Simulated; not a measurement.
Reactions of GaH7SiSn (`[GaH2][SiH2][SnH3]`).

Gas-phase electronic energies from the program, PBE0-D4/def2-TZVP geometries. CBS: MP2 limit from def2 TZ/QZ plus the TZ coupled-cluster correction, frozen cores. This one scheme is used for every species. DFT in def2-TZVPP. Elements past krypton have def2 core potentials. For Ga, Se, Sn outer-core shells are correlated without core-valence functions, which leaves a few kJ/mol of doubt a bond. Scalar relativity is left out up to krypton. Each species was taken in one conformer, which may not be the lowest.

```tsv
reaction	CCSD(T)/CBS(def2) (kJ/mol)
`[GaH2][SiH2][SnH3]` + `CN[SiH3]` → `C[N]([SiH3])[GaH2]` + `[SiH3][SnH3]`	?
`[GaH2][SiH2][SnH3]` + CH₃OH → `CO[SiH2][SnH3]` + `[GaH3]`	-46
`[GaH2][SiH2][SnH3]` + `C[SeH]` → `C[Se][SnH3]` + `[SiH3][GaH2]`	-35
`[GaH2][SiH2][SnH3]` + HCl → `Cl[SiH2][SnH3]` + `[GaH3]`	-54
`[GaH2][SiH2][SnH3]` + H₂S → `S[SiH2][SnH3]` + `[GaH3]`	?
`[GaH2][SiH2][SnH3]` + H₂Se → `[GaH2][SeH]` + `[SiH3][SnH3]`	-90
`[GaH2][SiH2][SnH3]` + `O[SiH3]` → `[SnH4]` + `[SiH3]O[SiH2][GaH2]`	-52
```

(1) Fill in the missing values. (Estimate.)

Largest T1 diagnostic: 0.014, for `C[N]([SiH3])[GaH2]`.

## Answers

(1) The calculation gave: `[GaH2][SiH2][SnH3]` + `CN[SiH3]` → `C[N]([SiH3])[GaH2]` + `[SiH3][SnH3]`: -39.2 kJ/mol; `[GaH2][SiH2][SnH3]` + H₂S → `S[SiH2][SnH3]` + `[GaH3]`: -20.4 kJ/mol.

Wall-clock times of runs on species here (2 to 12 atoms): PBE0-D4/def2-TZVPP single point (19 runs), 0.2 to 5.5 s each; PBE0-D4/def2-TZVP vibrational analysis (18 runs), 1.5 s to 2.8 min each. They ran on 2 to 4 threads of various AMD EPYC, Arm Neoverse and Intel Xeon processors (where recorded). Some hosts were shared, so the times are rough. The program was a development build.
